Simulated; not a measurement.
The curium ion Cm3+, configuration [Rn] 5f7. Calculated with a radial shooting solver on a logarithmic mesh with Libxc functionals: scalar-relativistic Kohn-Sham, PBEsol, spin-polarised, spherical densities, point nucleus; open shells are filled with parallel spins first (spin-orbit coupling, left out, can overturn this in heavy ions).

Unscreened Slater integrals over Kohn-Sham orbitals (hartree). They are taken over the spin-up orbitals.

| integral | value |
|---|---|
| F0(5f,5f) | 0.76611 |
| F2(5f,5f) | 0.38078 |
| F4(5f,5f) | 0.24827 |
| F6(5f,5f) | 0.18209 |
| F0(5f,6p) | 0.61691 |
| F2(5f,6p) | 0.27645 |
| G2(5f,6p) | 0.18333 |
| G4(5f,6p) | 0.13561 |
| F0(5f,6s) | 0.70717 |
| G3(5f,6s) | 0.22545 |
| F0(5f,5d) | 0.89489 |
| F2(5f,5d) | 0.42498 |
| F4(5f,5d) | 0.27390 |
| G1(5f,5d) | 0.50517 |
| G3(5f,5d) | 0.31225 |
| G5(5f,5d) | 0.22289 |
| F0(6p,6p) | 0.54910 |
| F2(6p,6p) | 0.30134 |
| F0(6p,6s) | 0.59902 |
| G1(6p,6s) | 0.37114 |
| F0(6p,5d) | 0.66917 |
| F2(6p,5d) | 0.22319 |
| G1(6p,5d) | 0.064544 |
| G3(6p,5d) | 0.062020 |
| F0(6s,6s) | 0.67349 |
| F0(6s,5d) | 0.79187 |
| G2(6s,5d) | 0.13743 |
| F0(5d,5d) | 1.1147 |
| F2(5d,5d) | 0.59030 |
| F4(5d,5d) | 0.40261 |

Derived for the open shells (J is the average intra-shell exchange parameter used in DFT+U). 5f: F4/F2 = 0.652, F6/F2 = 0.478, J = (286 F2 + 195 F4 + 250 F6)/6435 = 0.03152 hartree.

The run behind this took 0.48 s of wall time on one thread (processor not recorded).
